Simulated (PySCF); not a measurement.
Field gradients from PBE0/pcSseg-1 densities (PySCF, non-relativistic) at PBE0-D3(BJ)/def2-SVP geometries, isolated species, one conformer each; χzz is the principal value of largest magnitude, with Q(14N) = 0.02044 b. The basis is small and wasn't made for field gradients, so the couplings can be 20 % off.

(1) These 14N couplings (χzz in MHz, η) are listed in rising order: (-5.371, 0.39); (-3.501, 0.45); (-0.198, 0.30); (0.105, 0.48); (0.227, 0.19); (0.277, 0.55). Assign them to: N2 (pyrrole-type nitrogen) in `[CH3:1][n:2]1[n:3][cH:4][cH:5][n:6]1`; the ammonium nitrogen of `C[NH+]1CCCC1`; the ammonium nitrogen of `C[NH2+]C1CCC1`; the ammonium nitrogen of `C[C@@H]1CC[NH2+]C1`; the ammonium nitrogen of `C=C[N+](C)(C)C`; the silicon-bound nitrogen of `CN(C)[Si@H](C)O`.

Results:

(1) -5.371 MHz, η 0.39: the silicon-bound nitrogen of `CN(C)[Si@H](C)O`; -3.501 MHz, η 0.45: N2 (pyrrole-type nitrogen) in `[CH3:1][n:2]1[n:3][cH:4][cH:5][n:6]1`; -0.198 MHz, η 0.30: the ammonium nitrogen of `C=C[N+](C)(C)C`; 0.105 MHz, η 0.48: the ammonium nitrogen of `C[C@@H]1CC[NH2+]C1`; 0.227 MHz, η 0.19: the ammonium nitrogen of `C[NH+]1CCCC1`; 0.277 MHz, η 0.55: the ammonium nitrogen of `C[NH2+]C1CCC1`.

All sites together:

```tsv
nucleus	site	Vzz (au)	η	χzz (MHz)
14N	N2 (pyrrole-type nitrogen) in [CH3:1][n:2]1[n:3][cH:4][cH:5][n:6]1	-0.729	0.45	-3.501
14N	the ammonium nitrogen of C[NH+]1CCCC1	0.047	0.19	0.227
14N	the ammonium nitrogen of C[NH2+]C1CCC1	0.058	0.55	0.277
14N	the ammonium nitrogen of C[C@@H]1CC[NH2+]C1	0.022	0.48	0.105
14N	the ammonium nitrogen of C=C[N+](C)(C)C	-0.041	0.30	-0.198
14N	the silicon-bound nitrogen of CN(C)[Si@H](C)O	-1.118	0.39	-5.371
```

Time and hardware: 6 timed runs behind this (PBE0/pcSseg-1 NMR shielding; inputs of 11 to 18 atoms) took 13 to 31 s of wall time each (median 18 s), on one thread of Arm Neoverse N1 or Intel Xeon Platinum 8488C (where recorded). Some hosts were shared, so the times are rough.
